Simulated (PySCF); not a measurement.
Series: icosahedral heteroboranes. Gas-phase values, no solvent. Each species was relaxed from one start; no search for lower structures was made at this level. In the def2 sets, heavy atoms carry core potentials.

The HOMO–LUMO gap from two functionals at the same geometries (PBE0-D3(BJ)/def2-SVP), both in PySCF: PBE-D3(BJ)/def2-SVPD and ωB97X-D3(BJ)/def2-SVPD. 

```json
[
 {"species": "NB11H12", "PBE-D3(BJ)/def2-SVPD (eV)": "6.24", "ωB97X-D3(BJ)/def2-SVPD (eV)": "12.25"},
 {"species": "SB11H11", "PBE-D3(BJ)/def2-SVPD (eV)": "5.35", "ωB97X-D3(BJ)/def2-SVPD (eV)": "11.88"},
 {"species": "SeB11H11", "PBE-D3(BJ)/def2-SVPD (eV)": "5.04", "ωB97X-D3(BJ)/def2-SVPD (eV)": "11.40"},
 {"species": "TeB11H11", "PBE-D3(BJ)/def2-SVPD (eV)": "4.40", "ωB97X-D3(BJ)/def2-SVPD (eV)": "10.56"},
 {"species": "para-Si2B10H12", "PBE-D3(BJ)/def2-SVPD (eV)": "5.85", "ωB97X-D3(BJ)/def2-SVPD (eV)": "12.16"},
 {"species": "ortho-As2B10H10", "PBE-D3(BJ)/def2-SVPD (eV)": "4.64", "ωB97X-D3(BJ)/def2-SVPD (eV)": "10.68"},
 {"species": "ortho-P2B10H10", "PBE-D3(BJ)/def2-SVPD (eV)": "4.69", "ωB97X-D3(BJ)/def2-SVPD (eV)": "10.90"}
]
```

Over these rows, drawn at random from the members with no instability flagged (it was tested for open shells, ions and some series alone), PBE minus ωB97X-D3(BJ): mean -6.23 eV, from -6.53 eV to -6.01 eV.
